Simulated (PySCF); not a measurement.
## How methods differ on the electron affinity of Po

Po⁻ [Xe] 4f14 5d10 6s2 6p5 (2P) → Po [Xe] 4f14 5d10 6s2 6p4 (3P), as a difference of total energies. Computed with PySCF 2.14 in aug-cc-pVTZ-PP with ECP60MDF, with scalar relativity through the core potential. Correlated levels: valence: 5s2 5p6 5d10 frozen. The calculations carry no spin-orbit coupling.

```tsv
method	electron affinity (eV)
UHF	0.915
MP2 (valence)	1.692
SCS-MP2 (valence)	1.694
CCSD (valence)	1.708
CCSD(T) (valence)	1.771
```

How much does correlation contribute at CCSD(T) (valence)?

1.771 − (0.915) = 0.856 eV, measured against UHF.

Spin-orbit coupling is strong in these open shells (close to jj coupling). The scalar numbers leave it out and a first-order estimate fails, so it can dominate the gap to the real levels.
